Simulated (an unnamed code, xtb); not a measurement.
## Two structures of FGeH5Si2

Structure a: `F[SiH2][SiH2][GeH]`, a singlet. Structure b: a singlet given by its coordinates. Both are isolated molecules in the gas phase, relaxed with PBE0-D3(BJ)/pcseg-1; the shapes shown needn't be the lowest conformers.

a (Å):

```yaml
atoms:
  - { symbol: F, position_ang: [-0.8710, -0.4619, 1.9282] }
  - { symbol: Ge, position_ang: [-1.8638, 0.7373, 0.0479] }
  - { symbol: Si, position_ang: [0.6155, -0.9573, 1.2771] }
  - { symbol: Si, position_ang: [0.4239, 0.1991, -0.7371] }
  - { symbol: H, position_ang: [0.5447, -2.4437, 1.2159] }
  - { symbol: H, position_ang: [1.6325, -0.5459, 2.2852] }
  - { symbol: H, position_ang: [0.6352, -0.7167, -1.8988] }
  - { symbol: H, position_ang: [1.4096, 1.3197, -0.8081] }
  - { symbol: H, position_ang: [-2.2989, -0.7199, -0.4407] }
```

b (Å):

```xyz
9

F    -1.7363   -4.1051    2.8825
Ge   -0.7047   -0.9431    1.9682
Si   -1.2353   -3.1018    1.6962
Si    0.5824   -0.5314   -0.0045
H    -1.9248   -3.5749    0.4584
H     0.1321   -0.7645    3.2544
H     2.0213   -0.9025    0.1304
H     0.4964    0.9202   -0.3420
H    -0.0294   -1.3123   -1.1217
```

Close contacts (Å): F1–Si3 1.63, Ge2–Si3 2.24, Ge2–Si4 2.39, Ge2–H6 1.54, Si3–H5 1.49, Si4–H7 1.49, Si4–H8 1.49, Si4–H9 1.49.

Quicker runs give these differences E(b) − E(a): GFN2-xTB −0.40 kcal/mol; HF/STO-3G +11.89 kcal/mol (at GFN2-xTB geometries); r2SCAN-D4/def2-SVP +4.54 kcal/mol (at GFN2-xTB geometries).

Task: Estimate E(b) − E(a) at the level CCSD(T)/def2-SVP + ΔMP2/def2-TZVPP.

Result: Not settled: CCSD(T)/def2-SVP + ΔMP2/def2-TZVPP gives E(b) − E(a) = −1.53 kcal/mol, but this leans on the basis-set step: CCSD(T) alone gives +2.91 kcal/mol.

How the difference moves with the method:

| level | geometry | E(b) − E(a) (kcal/mol) | departure from the last row (kcal/mol) | job, with rough time for the two |
| --- | --- | --- | --- | --- |
| GFN2-xTB | GFN2-xTB | −0.40 | +1.13 | optimisation |
| HF/STO-3G | GFN2-xTB | +11.89 | +13.43 | single point, 0.72 s |
| r2SCAN-D4/def2-SVP | GFN2-xTB | +4.54 | +6.08 | single point, 4.1 s |
| PBE0-D3(BJ)/pcseg-1 | PBE0-D3(BJ)/pcseg-1 | +4.27 | +5.80 | optimisation, 2 min |
| HF/def2-SVP | PBE0-D3(BJ)/pcseg-1 | +11.61 | +13.14 | part of the CCSD(T) run |
| MP2/def2-SVP | PBE0-D3(BJ)/pcseg-1 | +1.42 | +2.95 | part of the CCSD(T) run |
| CCSD(T)/def2-SVP | PBE0-D3(BJ)/pcseg-1 | +2.91 | +4.44 | single point |
| CCSD(T)/def2-SVP + ΔMP2/def2-TZVPP | PBE0-D3(BJ)/pcseg-1 | −1.53 |  | single point, 38 s |

HF/STO-3G, r2SCAN-D4/def2-SVP, PBE0-D3(BJ)/pcseg-1, HF/def2-SVP, MP2/def2-SVP, CCSD(T)/def2-SVP put the two in the other order. GFN2-xTB finds them nearly level. The largest departure from CCSD(T)/def2-SVP + ΔMP2/def2-TZVPP is that of HF/STO-3G, 13.43 kcal/mol. The last row adds to CCSD(T) the change of the MP2 difference between the two basis sets, here −4.44 kcal/mol, a large step that makes the value less sure.

With harmonic frequencies from PBE0-D3(BJ)/pcseg-1 (ideal gas, rigid rotor, one conformer each, 200 K, 1 atm): on the last row, ΔE + ΔZPE = −1.66, ΔH = −1.38, ΔG = −2.06 kcal/mol.

The correlated steps freeze 20 core orbitals; the filled d shell of Ge is correlated, in a basis made for valence electrons. Run with the unnamed code, xtb 6.7.1; the last row on 2 threads of Intel(R) Xeon(R) Platinum 8259CL CPU @ 2.50GHz (Skylake/Cascade Lake) on a shared host.
